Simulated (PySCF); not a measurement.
## Ionisation energy of Hs⁷⁸⁺ by level of theory

Hs⁷⁸⁺ [Ar] 3d10 4s2 (1S) → Hs⁷⁹⁺ [Ar] 3d10 4s1 (2S), as a difference of total energies. All numbers are calculated (PySCF 2.14, scalar relativity by spin-free X2C-1e, in an uncontracted even-tempered set (17 s from 16 bohr⁻², ratio 2.5; 14 p from 21 bohr⁻², ratio 2.5; 7 d from 37 bohr⁻², ratio 2.5; 4 f from 89 bohr⁻², ratio 2.7; 4 g from 130 bohr⁻², ratio 2.7)). Correlated levels: outer shells: [Ne] frozen; virtual orbitals above 40 to 60 times the deepest correlated orbital energy dropped. The calculations carry no spin-orbit coupling.

| method | ionisation energy (eV) |
| --- | --- |
| UHF | 7228.3 |
| LDA | 7241.5 |
| PBE0 | 7240.7 |
| r2SCAN | 7233.9 |
| BLYP | 7243.8 |
| MP2 (outer shells) | 7231.2 |
| SCS-MP2 (outer shells) | 7231.0 |

Task: Estimate what PBE gives.

Result: 7244.4 eV, closest to BLYP among the rows shown.

Task: Estimate what BP86 gives.

Result: 7243.2 eV, closest to BLYP among the rows shown.

Breit and QED terms and the two-electron picture change are absent.

For comparison: 7230 ± 120 eV (theoretical estimate listed by NIST; NIST Atomic Spectra Database, ionization energies).
